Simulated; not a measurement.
# CH6FNSi (SMILES CN[SiH2]F): the energy to break a bond

CH6FNSi has 10 atoms, charge 0, and is taken as a singlet. As SMILES, `CN[SiH2]F`. Geometry: optimised at r2SCAN/def2-SVP. This is one conformer, not always the lowest.

```xyz
10

C    -0.8574    0.8630   -0.7097
N    -0.5109   -0.0792    0.3390
Si    1.0385   -0.7444    0.6180
F     1.4600   -1.9387   -0.4159
H    -1.3261    0.3862   -1.5911
H    -1.5453    1.6435   -0.3411
H     0.0526    1.3746   -1.0613
H    -1.3142   -0.5303    0.7680
H     1.0330   -1.3503    1.9745
H     2.0529    0.3243    0.4227
```

Wanted: the dissociation energy of the H5–C1 bond into doublet H and doublet CH5FNSi (shapes relaxed at r2SCAN/def2-SVP, no zero-point term). 1 Eh = 2625.50 kJ/mol = 27.2114 eV. Totals in Eh; open shells run unrestricted unless said.

```tsv
level	program	CH6FNSi	doublet H	doublet CH5FNSi
HF/def2-SVP	unnamed code	-484.019428	-0.499278	-483.395657
PBE/def2-SVP	unnamed code	-485.257010	-0.498629	-484.606170
r2SCAN/def2-SVP	unnamed code	-485.507140	-0.499209	-484.856105
```

Work out the dissociation energy at each level.


1. HF/def2-SVP: (-0.499278) + (-483.395657) − (-484.019428) = 0.124493 Eh = 326.9 kJ/mol = 3.39 eV.
2. PBE/def2-SVP: (-0.498629) + (-484.606170) − (-485.257010) = 0.152211 Eh = 399.6 kJ/mol = 4.14 eV.
3. r2SCAN/def2-SVP: (-0.499209) + (-484.856105) − (-485.507140) = 0.151826 Eh = 398.6 kJ/mol = 4.13 eV.

The levels span 327 to 400 kJ/mol; no measured value is set beside them. Hartree–Fock lacks the correlation of the bonding electrons, so it comes out low. A bond enthalpy at 298 K also holds the loss of zero-point energy and thermal terms.

Time and hardware: 9 timed runs behind this took 0.04 to 6.9 s of wall time each (median 1.1 s), on one thread of Arm Neoverse V1. Launch command of the longest: `dft run molecule.yaml --threads 1 --pin off --max-ram 3480MiB --events-out events.jsonl --progress --plain --runs-dir runs`. The hosts were shared with other jobs. The program was a development build.
